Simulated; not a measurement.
Program: an electronic-structure code.

Input file:

```yaml
crystal:
  periodic: [false, false, false]
  atoms:
    - { symbol: W, position_ang: [-0.077881, 0.181798, -0.146052] }
    - { symbol: F, position_ang: [0.087528, 0.447246, 1.719909] }
    - { symbol: O, position_ang: [1.775521, -0.064432, -0.17495] }
    - { symbol: H, position_ang: [2.287598, -0.752275, 0.22575] }
    - { symbol: O, position_ang: [-0.081667, 2.034183, -0.221332] }
    - { symbol: H, position_ang: [-0.037066, 2.66221, 0.486348] }
    - { symbol: O, position_ang: [-1.90623, -0.039541, 0.044549] }
    - { symbol: H, position_ang: [-2.41514, -0.775054, 0.355059] }
    - { symbol: F, position_ang: [-0.069822, -1.678698, 0.251949] }
    - { symbol: O, position_ang: [-0.134552, 0.032704, -1.981844] }
    - { symbol: H, position_ang: [0.46521, 0.033158, -2.712486] }
magnetization:
  spin_polarized: true
  initial_magnetization: 1
basis:
  gaussian: { orbitals: def2-SVP }
hamiltonian:
  xc: hf
md:
  timestep: 0.5
  n_steps: 25
  ensemble: nve
  temperature: 2000.0
  initial_velocities: maxwell_boltzmann
  seed: 522807
```

Launched with:

```bash
$ dft run input.yaml --threads 2 --pin off --max-ram 3072MiB --backend cpu --events-out ev --progress --plain --runs-dir out
```

What happens when this is run?

The input was rejected before any iteration.

```
Error: a molecule whose nuclei and cores have a total charge of 68 cannot have a net charge of 0 together with 1 unpaired electrons
```

Timing: the run behind this (11 atoms in its input) lasted 0.02 s of wall time on 2 threads of AMD EPYC 9R45 (Zen 5). The host was shared with other jobs. The program was a development build.
